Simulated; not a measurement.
The numbers below are computed, except where a source is named.
All-electron atom: No XCIII in [Ne] (the NIST ground configuration).

Level of theory: non-relativistic Kohn-Sham, LDA (Slater exchange, Perdew-Wang correlation), spin-unpolarised, spherical densities, point nucleus; relativity is left out, which matters for an element this heavy (a radial shooting solver on a logarithmic mesh with Libxc functionals).

Energy parts (hartree):
| part | energy |
|---|---|
| total | -19916.4933 |
| kinetic | 19915.2673 |
| electron-nucleus | -40707.3976 |
| Hartree | 1036.2804 |
| exchange-correlation | -160.6434 |

Orbitals (lengths in bohr, moments of r in powers of bohr; r(max) is where P^2 peaks; r(90%) holds 90 % of the orbital's charge):
| orbital | occ. | eigenvalue (hartree) | r(90%) | r(max) |
|---|---|---|---|---|
| 1s | 2 | -4931.132 | 0.0263 | 0.009842 |
| 2s | 2 | -1147.452 | 0.0928 | 0.05269 |
| 2p | 6 | -1129.364 | 0.0822 | 0.04066 |
| 3s | 0 | -494.6878 | 0.202 | 0.1346 |
| 3p | 0 | -488.4071 | 0.193 | 0.1250 |

The highest occupied level is 2p at -30732 eV. The density falls to 0.001 e/bohr^3 at r = 0.24 bohr. Virial ratio -V/T = 2.00006.

The calculation behind this needed 0.03 s of wall time on one thread (processor not recorded).
